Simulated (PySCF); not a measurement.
PySCF input for Al(Cl)2(Me)(OH2) (CH5AlCl2O), SMILES O.[CH3][Al]([Cl])[Cl] (of its parts, which are bonded in the computed structure), neutral, multiplicity 1, PBE0/pcSseg-1. The structure is a stationary point at ωB97X-D3(BJ)/def2-SVP. The structure was generated by enumeration; whether it is a known compound was not checked.

```python
import numpy as np
from pyscf import gto, scf, dft
from pyscf.prop.nmr import rks as nmr

mol = gto.M(
    atom='''
    Al    0.08056453   -0.37006822   -0.00000000
    Cl    0.43136458    0.74658004   -1.79249411
    Cl    0.43136458    0.74658003    1.79249411
    C     0.36089194   -2.28443807   -0.00000001
    H    -0.07751608   -2.76104520   -0.89249799
    H    -0.07751608   -2.76104521    0.89249797
    H     1.43856379   -2.51979235   -0.00000000
    O    -1.87844643    0.00801963    0.00000000
    H    -2.06752323    0.55575990    0.78095471
    H    -2.06752323    0.55575991   -0.78095471
    ''',
    basis='pcSseg-1',
    charge=0,
    spin=0,
    max_memory=1600,
    verbose=3,
)
mf = dft.RKS(mol, xc='pbe0')
mf.grids.level = 3
mf.conv_tol = 1e-10
mf.max_cycle = 100
mf.kernel()
n = nmr.NMR(mf)
n.verbose = 2
n.max_cycle_cphf = 60
sigma = n.kernel()
print('atom   isotropic/ppm   span/ppm')
for i, s in enumerate(sigma):
    w = np.linalg.eigvalsh((s + s.T) / 2)
    print(f'{mol.atom_symbol(i):2s}{i + 1:3d} {w.mean():14.3f} {w[2] - w[0]:11.3f}')
```

Program output:

```
converged SCF energy = -1278.75170038703
atom   isotropic/ppm   span/ppm
Al  1        419.996     159.822
Cl  2        943.141     201.388
Cl  3        943.141     201.388
C   4        195.500       7.782
H   5         31.684      12.351
H   6         31.684      12.351
H   7         31.506      11.926
O   8        263.995      73.537
H   9         27.827      19.162
H  10         27.827      19.162
```

The run converged.

Cost: roughly 60 core-seconds.
